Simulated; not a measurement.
C₂H₆FGaO, SMILES `[CH3][GaH][O]CF`, relaxed with RKS PBE0-D4/def2-TZVP from a PBE-D4/def2-SVP geometry. The force threshold is 0.005 eV/Å; the program also tests the step.

Total charge 0; spin multiplicity 1.

Start:

```xyz
11

C     0.536    0.084    1.646
Ga    0.175    1.322    0.162
O    -0.201    0.565   -1.475
C    -0.494   -0.768   -1.562
F    -1.444   -1.138   -0.593
H     1.339   -0.619    1.345
H    -0.374   -0.518    1.836
H     0.842    0.607    2.572
H     0.171    2.885    0.016
H    -0.943   -0.991   -2.559
H     0.393   -1.430   -1.389
```

```csv
step,energy (eV),largest force (eV/Å),largest move (Å)
1,-59303.1081,0.571,0.000
2,-59303.1481,0.243,0.035
3,-59303.1540,0.045,0.025
4,-59303.1545,0.020,0.021
5,-59303.1549,0.018,0.029
6 (rejected),-59303.1549,0.058,0.018
7,-59303.1550,0.004,0.009
8,-59303.1550,0.017,0.016
9,-59303.1551,0.009,0.011
10,-59303.1551,0.006,0.011
11,-59303.1551,0.006,0.005
12,-59303.1551,0.005,0.004
13,-59303.1551,0.002,0.009
14,-59303.1551,0.006,0.020
15,-59303.1552,0.012,0.015
16,-59303.1552,0.012,0.006
17,-59303.1552,0.008,0.016
18 (rejected),-59303.1552,0.012,0.016
19,-59303.1552,0.005,0.008
20,-59303.1552,0.003,0.012
21,-59303.1552,0.002,0.009
```

End:

```xyz
11

C     0.546    0.091    1.645
Ga    0.148    1.302    0.166
O    -0.234    0.558   -1.447
C    -0.478   -0.769   -1.579
F    -1.480   -1.175   -0.694
H     1.220   -0.704    1.315
H    -0.380   -0.385    1.976
H     0.998    0.611    2.490
H     0.117    2.855    0.058
H    -0.849   -0.984   -2.586
H     0.392   -1.399   -1.344
```

It took 87 s on 4 threads of an Arm Neoverse V1 on a shared host, with 0.61 GiB of host memory at the peak.
